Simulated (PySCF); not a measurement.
C3H3, doublet, at the geometry optimised at the base level. Base run: PBE0/6-31G, frequencies in PySCF.

The PySCF input:
```python
from pyscf import gto, scf, dft
from pyscf.hessian import thermo

mol = gto.Mole()
mol.atom = '''
    C     0.00120880    0.01029248    0.11337077
    C     0.01430014    0.12176049    1.34118067
    C    -0.01334217   -0.11360369   -1.25133432
    H     0.02560549    0.21802140    2.40148582
    H     0.90482914   -0.24831688   -1.81262544
    H    -0.94343527   -0.08040019   -1.80816308
'''
mol.basis = '6-31g'
mol.spin = 1
mol.verbose = 3
mol.build()

mf = dft.UKS(mol)
mf.xc = 'pbe0'
mf.kernel()
hess = mf.Hessian().kernel()
freq = thermo.harmonic_analysis(mf.mol, hess)
print('frequencies / cm-1', freq['freq_wavenumber'].round(1))
th = thermo.thermo(mf, freq['freq_au'], 298.15, 101325)
thermo.dump_thermo(mf.mol, th)
```

Each row names what was changed in the base input (with any setting that the change needs).

```
change                                             lowest frequency (cm⁻¹, imaginary negative)  highest frequency (cm⁻¹)  ZPE (kcal/mol)  G - E (kcal/mol)  S (cal/mol/K)  symmetry number
-------------------------------------------------  -------------------------------------------  ------------------------  --------------  ----------------  -------------  ---------------
base                                                                                       371                      3518           26.35             11.43           60.4                2
pressure (Pa) = 1000000                                                                    371                      3518           26.35             12.79           55.8                2
grids.level = 1                                                                            360                      3518           26.31             11.38           60.4                2
isotope = D at atom 4                                                                      354                      3294           24.60                 -              -                -
geometry = the start, not optimised at this level                                          254                      3683           26.24             11.08           62.2                2
temperature (K) = 1500                                                                     371                      3518           26.35            -84.69           94.2                2
rotations projected out = off                                                              -12                      3518           26.36              6.40           81.2                2
temperature (K) = 1000                                                                     371                      3518           26.35            -40.08           83.7                2
geometry = optimised, then displaced by 0.05 Å                                           -1109                      4701           25.43              9.85           63.0                1
```

Harmonic values, unscaled, for an ideal gas; the base geometry was optimised at the base level, and rows that don't name a geometry use it. With rotations not projected out, they stay in the list as near-zero modes: the -12 cm⁻¹ is numerical noise, and the real ones are counted again as vibrations, so that row's S and G - E are spurious. The 0.05 Å displacement is a typical size per coordinate, and some atoms move much further; that geometry and the start are not stationary points, so their values are not those of a minimum.

Open shells are given as the SCF converged; they aren't shown to be the lowest states, and a large step between rows can be another state.
